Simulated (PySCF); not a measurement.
Parents of the type formyl-X, proton added and the species left after one step. Isolated molecules, 0 K electronic values unless said otherwise. One relaxed conformer stands for each flexible species; it need not be the lowest. The site is fixed along the series; a substituent can offer a better one. Strings in code marks are SMILES.

These are PBE-D3(BJ)/def2-TZVP // TPSSh-D3(BJ)/def2-TZVP (PySCF) values and carry that method's errors. All candidates: charge +1, multiplicity 1. Excitations are Tamm–Dancoff values on a coarser integration grid. The basis has no diffuse functions, so Rydberg states are missing or too high.

The LUMO comes out as -10.22 eV and the brightest of the four lowest singlets (TDA) is 4.93 eV. The S1 excitation (TDA) is 4.21 eV.

Question: Which member has these values?
(A) `[H]/[O+]=C\CC` (C–C–C–O torsion 110°)
(B) `[H]/[O+]=C\O` (H–O–C–O torsion 0°)
(C) `[H]/[O+]=C\C#C`
(D) `[H]/[O+]=C\[SiH3]`

Answer: D, `[H]/[O+]=C\[SiH3]`. The others give `[H]/[O+]=C\O` (H–O–C–O torsion 0°): -9.43 eV, 9.21 eV, 7.57 eV; `[H]/[O+]=C\CC` (C–C–C–O torsion 110°): -9.53 eV, 6.83 eV, 4.80 eV; `[H]/[O+]=C\C#C`: -10.55 eV, 5.56 eV, 3.41 eV
